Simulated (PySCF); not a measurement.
MoO₃, charge -1, doublet, at a GFN2-xTB geometry (such geometries of metal compounds can be far from the true shape) (the multiplicity is a formal guess) (core potentials on Mo); PBE0/def2-SVP, IEF-PCM(chloroform) run with PySCF.

PySCF was given this input:
```python
from pyscf import gto, scf, dft, solvent

mol = gto.Mole()
mol.atom = '''
    Mo    0.000000   -0.000000   -0.000000
    O    -1.132361   -1.214115   -0.079916
    O    -0.139040    1.332202   -0.984179
    O     1.271401   -0.118087    1.064095
'''
mol.basis = 'def2-svp'
mol.ecp = {'Mo': 'def2-svp'}
mol.charge = -1
mol.spin = 1
mol.verbose = 4
mol.build()

mf = dft.UKS(mol)
mf.xc = 'pbe0'
mf = mf.PCM()
mf.with_solvent.method = 'IEF-PCM'
mf.with_solvent.eps = 4.7113
mf.with_solvent.lebedev_order = 11
mf.kernel()
```

Output, abridged:

```
PySCF version 2.14.0

[INPUT] verbose = 4
[INPUT] num. atoms = 4
[INPUT] num. electrons = 39
[INPUT] charge = -1
[INPUT] spin (= nelec alpha-beta = 2S) = 1
[INPUT] symmetry False subgroup None
[INPUT] Mole.unit = angstrom
[INPUT] Symbol           X                Y                Z      unit          X                Y                Z       unit  Magmom
[INPUT]  1 Mo     0.000000000000   0.000000000000   0.000000000000 AA    0.000000000000   0.000000000000   0.000000000000 Bohr   0.0
[INPUT]  2 O     -1.132361000000  -1.214115000000  -0.079916000000 AA   -2.139852164139  -2.294344833726  -0.151019352971 Bohr   0.0
[INPUT]  3 O     -0.139040000000   1.332202000000  -0.984179000000 AA   -0.262747520360   2.517496922598  -1.859828767548 Bohr   0.0
[INPUT]  4 O      1.271401000000  -0.118087000000   1.064095000000 AA    2.402599684498  -0.223152088872   2.010848120519 Bohr   0.0

nuclear repulsion = 142.264653702279
number of shells = 29
number of NR pGTOs = 129
number of NR cGTOs = 73
basis = def2-svp
ecp = {'Mo': 'def2-svp'}

******** <class 'pyscf.solvent._attach_solvent.PCMUKS'> ********
method = PCMUKS
initial guess = minao
damping factor = 0
level_shift factor = 0
DIIS = <class 'pyscf.scf.diis.CDIIS'>
diis_start_cycle = 1
diis_space = 8
diis_damp = 0
SCF conv_tol = 1e-09
SCF conv_tol_grad = None
SCF max_cycles = 50
direct_scf = True
direct_scf_tol = 1e-13
number electrons alpha = 20  beta = 19
XC library pyscf.dft.libxc version 7.1.2
    S. Lehtola, C. Steigemann, M. J. T. Oliveira, and M. A. L. Marques,  SoftwareX 7, 1–5 (2018)
XC functionals = pbe0
    C. Adamo and V. Barone,  J. Chem. Phys. 110, 6158 (1999)
    M. Ernzerhof and G. E. Scuseria,  J. Chem. Phys. 110, 5029 (1999)
radial grids:
    Treutler-Ahlrichs [JCP 102, 346 (1995); DOI:10.1063/1.469408] (M4) radial grids

becke partition: Becke, JCP 88, 2547 (1988); DOI:10.1063/1.454033
pruning grids: <function nwchem_prune>
grids dens level: 3
symmetrized grids: False
atomic radii adjust function: <function treutler_atomic_radii_adjust>
small_rho_cutoff = 0
******** <class 'pyscf.solvent.pcm.PCM'> (In testing) ********

WARN: PCM is an experimental feature. It is still in testing.
Features and APIs may be changed in the future.

lebedev_order = 11 (50 grids per sphere)
eps = 4.7113
frozen = False
Set gradient conv threshold to 3.16228e-05
tot grids = 64688
PCM E_diel = -0.0655632089040782
Solvent Energy = -0.0655632089040782
init E= -286.073634510014

PCM E_diel = -0.0856023215925049
Solvent Energy = -0.0856023215925049
cycle= 1 E= -293.165102610618  delta_E= -7.09  |g|= 1.13  |ddm|=  2.4

PCM E_diel = -0.125386052577909
Solvent Energy = -0.125386052577909
cycle= 2 E= -289.966483746241  delta_E=  3.2  |g|= 2.89  |ddm|= 2.83
PCM E_diel = -0.0757701421044978
Solvent Energy = -0.0757701421044978
cycle= 3 E= -293.567749931989  delta_E= -3.6  |g|= 0.399  |ddm|= 2.54
PCM E_diel = -0.0732632511096314
Solvent Energy = -0.0732632511096314
cycle= 4 E= -293.650565737118  delta_E= -0.0828  |g|= 0.0743  |ddm|= 0.562
PCM E_diel = -0.0730463031320977
Solvent Energy = -0.0730463031320977
cycle= 5 E= -293.653315658545  delta_E= -0.00275  |g|= 0.01  |ddm|= 0.0866
PCM E_diel = -0.0730627518487542
Solvent Energy = -0.0730627518487542
cycle= 6 E= -293.653349780391  delta_E= -3.41e-05  |g|= 0.011  |ddm|= 0.0158
PCM E_diel = -0.0730651666183487
Solvent Energy = -0.0730651666183487
cycle= 7 E= -293.653401884504  delta_E= -5.21e-05  |g|= 0.00333  |ddm|= 0.00901
PCM E_diel = -0.0730744636597925
Solvent Energy = -0.0730744636597925
cycle= 8 E= -293.653419707739  delta_E= -1.78e-05  |g|= 0.00105  |ddm|= 0.00768
PCM E_diel = -0.0730688788263126
Solvent Energy = -0.0730688788263126
cycle= 9 E= -293.65342273197  delta_E= -3.02e-06  |g|= 0.000241  |ddm|= 0.00381
PCM E_diel = -0.0730683786182633
Solvent Energy = -0.0730683786182633
cycle= 10 E= -293.653422872163  delta_E= -1.4e-07  |g|= 0.000313  |ddm|= 0.00098
PCM E_diel = -0.0730685238797471
Solvent Energy = -0.0730685238797471
cycle= 11 E= -293.653422913825  delta_E= -4.17e-08  |g|= 5.76e-05  |ddm|= 0.000249
PCM E_diel = -0.0730686824082285
Solvent Energy = -0.0730686824082285
cycle= 12 E= -293.653422917988  delta_E= -4.16e-09  |g|= 7.48e-06  |ddm|= 0.000151
PCM E_diel = -0.0730686818748894
Solvent Energy = -0.0730686818748894
cycle= 13 E= -293.653422918039  delta_E= -5.1e-11  |g|= 2.82e-06  |ddm|= 1.65e-05
PCM E_diel = -0.0730687191970702
Solvent Energy = -0.0730687191970702
Extra cycle  E= -293.653422918036  delta_E= 3.07e-12  |g|= 3.91e-06  |ddm|= 5.57e-06
converged SCF energy = -293.653422918036  <S^2> = 0.75778922  2S+1 = 2.0077741
```
